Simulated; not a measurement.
A search over several starts for the lowest SCF solution of trans-[Co(NH3)2(acac)2]+ (C10H20CoN2O4⁺) at the given spin, in a small basis.

```yaml
crystal:
  periodic: [false, false, false]
  atoms:
    - {symbol: Co, position_ang: [-0.000070, 0.000111, -0.000803]}
    - {symbol: N, position_ang: [-0.125778, -0.134971, 1.937291]}
    - {symbol: H, position_ang: [-0.834582, -0.813766, 2.231908]}
    - {symbol: H, position_ang: [-0.375204, 0.773201, 2.338946]}
    - {symbol: H, position_ang: [0.773420, -0.430106, 2.327777]}
    - {symbol: N, position_ang: [0.126172, 0.134404, -1.938923]}
    - {symbol: H, position_ang: [0.829654, 0.818579, -2.233627]}
    - {symbol: H, position_ang: [-0.774741, 0.421701, -2.331312]}
    - {symbol: H, position_ang: [0.383415, -0.772383, -2.338522]}
    - {symbol: O, position_ang: [1.877610, -0.111664, 0.108963]}
    - {symbol: C, position_ang: [2.682286, 0.876870, -0.015615]}
    - {symbol: C, position_ang: [4.136262, 0.507550, -0.015569]}
    - {symbol: C, position_ang: [2.287776, 2.222445, -0.134265]}
    - {symbol: C, position_ang: [0.955067, 2.655527, -0.005779]}
    - {symbol: C, position_ang: [0.628685, 4.119693, 0.007326]}
    - {symbol: O, position_ang: [-0.055934, 1.879442, 0.120689]}
    - {symbol: H, position_ang: [4.790354, 1.383315, -0.108009]}
    - {symbol: H, position_ang: [4.374877, -0.033495, 0.914126]}
    - {symbol: H, position_ang: [4.336004, -0.192618, -0.842935]}
    - {symbol: H, position_ang: [3.066276, 2.979035, -0.239940]}
    - {symbol: H, position_ang: [1.521850, 4.748286, -0.093988]}
    - {symbol: H, position_ang: [0.108734, 4.368617, 0.946289]}
    - {symbol: H, position_ang: [-0.077364, 4.344668, -0.808293]}
    - {symbol: O, position_ang: [-1.877586, 0.111845, -0.111155]}
    - {symbol: C, position_ang: [-2.682305, -0.876507, 0.016502]}
    - {symbol: C, position_ang: [-4.136271, -0.507353, 0.013505]}
    - {symbol: C, position_ang: [-2.287619, -2.221699, 0.138723]}
    - {symbol: C, position_ang: [-0.955374, -2.655203, 0.006268]}
    - {symbol: C, position_ang: [-0.629093, -4.119403, -0.003597]}
    - {symbol: O, position_ang: [0.055593, -1.879324, -0.122599]}
    - {symbol: H, position_ang: [-4.789591, -1.379853, 0.135948]}
    - {symbol: H, position_ang: [-4.331768, 0.219488, 0.818085]}
    - {symbol: H, position_ang: [-4.379909, 0.002509, -0.932427]}
    - {symbol: H, position_ang: [-3.066062, -2.978090, 0.247213]}
    - {symbol: H, position_ang: [-1.521395, -4.747626, 0.107686]}
    - {symbol: H, position_ang: [0.084288, -4.341254, 0.806464]}
    - {symbol: H, position_ang: [-0.117674, -4.371971, -0.946340]}
basis:
  gaussian: {orbitals: def2-SVP, initial_orbitals: start.molden}
total_charge: 1
hamiltonian: {xc: pbe0, dispersion: d4}
output: {orbitals: {seedname: orbitals}}
```

The file start.molden holds the orbitals of an earlier run on this structure, at another level or in another basis.

```sh
$ dft run in.yaml --threads 2 --pin off --events-out ev --progress --plain --max-ram 22528MiB --backend cuda --devices 0, --max-vram 18GiB
```

Shortened log:

```
Functional definition: PBE0
4102 factors; their error is unknown
mean field evaluation 1: about -59438.2436 eV, gradient 7.5e0 eV
mean field evaluation 2: about -59438.4533 eV, gradient 2.1e-1 eV
mean field evaluation 4: about -59438.5472 eV, gradient 1.1e-3 eV
mean field evaluation 8: about -59410.7693 eV, gradient 1.1e2 eV
mean field evaluation 16: about -59438.4452 eV, gradient 2.5e-1 eV
mean field -59438.54721702 eV, -2184.3263213310 hartree, gradient 1.9e-5 eV, S^2 0.000000; 1 other end points of the search recorded, 0 dependent functions left out
reference -59438.54727783 eV, -2184.3263235660 hartree; 76, 76 occupied and 279, 279 virtual orbitals, 4102 factors
Total energy: -59439.57136574 eV, -2184.3639581024 hartree
```

It took 7.5 s on 2 threads of AMD EPYC 7R13 on a shared host and a share (18 GiB) of an NVIDIA H100 80GB HBM3, peak host memory 1 GiB.

The restricted singlet is unstable towards broken spin symmetry in Hartree–Fock (as tested in another run); at PBE0-D4/def2-SVP this wasn't settled.
